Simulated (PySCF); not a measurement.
Ligand exchange on a metal centre used in film growth or etching (Ti OCH3-SH). Isolated molecules, 0 K electronic values unless said otherwise. One relaxed conformer stands for each flexible species; it need not be the lowest.

Calculation: TPSSh-D3(BJ)/def2-TZVP // BP86-D3(BJ)/def2-SVP (PySCF). All candidates: neutral, multiplicity 1. 

```yaml
HOMO: -6.71 eV
LUMO: -1.35 eV
HOMO–LUMO gap: 5.37 eV
```

Problem. Identify which member has these values.
A) [Ti(OCH3)4]
B) [Ti(OCH3)(SH)3]
C) [Ti(OCH3)2(SH)2]
D) [Ti(SH)4]

Solution. A, [Ti(OCH3)4]. The others give [Ti(SH)4]: -7.28 eV, -3.52 eV, 3.76 eV; [Ti(OCH3)(SH)3]: -6.81 eV, -3.06 eV, 3.75 eV; [Ti(OCH3)2(SH)2]: -6.33 eV, -2.40 eV, 3.93 eV
